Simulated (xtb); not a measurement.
C$_{5}$H$_{16}$N$_{3}$Si, doublet, at a GFN2-xTB geometry. Base run: GFN2-xTB run with xtb 6.7.1.

Geometry (Å):
```xyz
25

C     -0.5860     2.8420    -0.3086
N     -0.7733     1.4588    -0.4976
Si    -0.3161     0.1898     0.4885
N     -0.9961    -1.2130    -0.2563
C     -2.2760    -1.1361    -0.8926
C     -0.6911    -2.5151     0.2564
N      1.4279    -0.0416     0.3887
C      2.0349    -0.6085    -0.7778
C      2.2643     0.8922     1.0696
H     -1.0328     3.2213     0.6187
H     -1.0080     3.3798    -1.1628
H      0.4855     3.0849    -0.2651
H     -0.5038     0.1705     1.9535
H     -3.0952    -1.3105    -0.1824
H     -2.3486    -1.8870    -1.6852
H     -2.3876    -0.1425    -1.3154
H     -1.4332    -2.8443     0.9964
H      0.2874    -2.5021     0.7278
H     -0.6850    -3.2495    -0.5567
H      2.8604    -1.2686    -0.4883
H      1.2906    -1.1825    -1.3209
H      2.4403     0.1661    -1.4396
H      1.7754     1.2203     1.9831
H      2.4695     1.7783     0.4514
H      3.2247     0.4327     1.3211
```
Charge 0, spin multiplicity 2.
All else is at xtb's defaults.
Base energy -29.35214 Eh.

The base run was repeated with changes; each row names its change, and settings that it needs were set with it.

```tsv
change	ΔE vs base (kcal/mol)	dipole (D)	G_solv (kcal/mol)	SCF cycles
base	0.000	1.91	-	18
gbsa = methanol	-6.68	2.27	-6.90	18
etemp = 1000	-1.12	1.79	-	17
alpb = acetonitrile	-6.69	2.21	-6.83	17
file = coord	0.000	1.91	-	18
```

ALPB and GBSA are two models with their own fitted parameters for each solvent, which aren't always the measured dielectric constant.
